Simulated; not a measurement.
`NC([SiH3])[SeH]` + `C[SiH]1[BH][AlH]1` → `C[Si]1([SiH3])[BH][AlH]1` + `NC[SeH]`  (formal exchange of groups at the Si–C bond)

Gas-phase electronic energies from the program, PBE0-D4/def2-TZVP geometries. CBS: MP2 limit from def2 TZ/QZ plus the TZ coupled-cluster correction, frozen cores. Functionals use def2-TZVPP. For Se outer-core shells are correlated without core-valence functions, which leaves a few kJ/mol of doubt a bond. Scalar relativity is left out up to krypton. Each species was taken in one conformer, which may not be the lowest. Close contacts that the SMILES don't draw, and that count in the energies: H···Al 1.90 Å in `C[Si]1([SiH3])[BH][AlH]1`.

CCSD(T)/CBS gives -64.8 kJ/mol.

(1) Another level gave -73.0 kJ/mol. Which?
A. SCS-MP2/def2-TZVPP
B. r2SCAN-D4/def2-TZVPP
C. PBE0-D4/def2-TZVPP
D. CCSD/def2-TZVPP

Largest T1 diagnostic among the species: 0.016.

Results:

(1) B. r2SCAN-D4 -73.0, CCSD/def2-TZVPP -63.2, SCS-MP2/def2-TZVPP -58.0, PBE0-D4 -77.3 kJ/mol.

CCSD(T)/CBS has its own doubt, a few kJ/mol and more with outer-core shells, so smaller differences from it don't rank the levels.

Wall times of runs on species here (8 to 13 atoms): PBE0-D4/def2-TZVPP single point (4 runs), 3.4 to 5.5 s each; PBE0-D4/def2-TZVP vibrational analysis (3 runs), 1.9 to 3 min each. They ran on 2 to 4 threads of Arm Neoverse V1 (where recorded). Some hosts were shared with other jobs. The program was a development build.
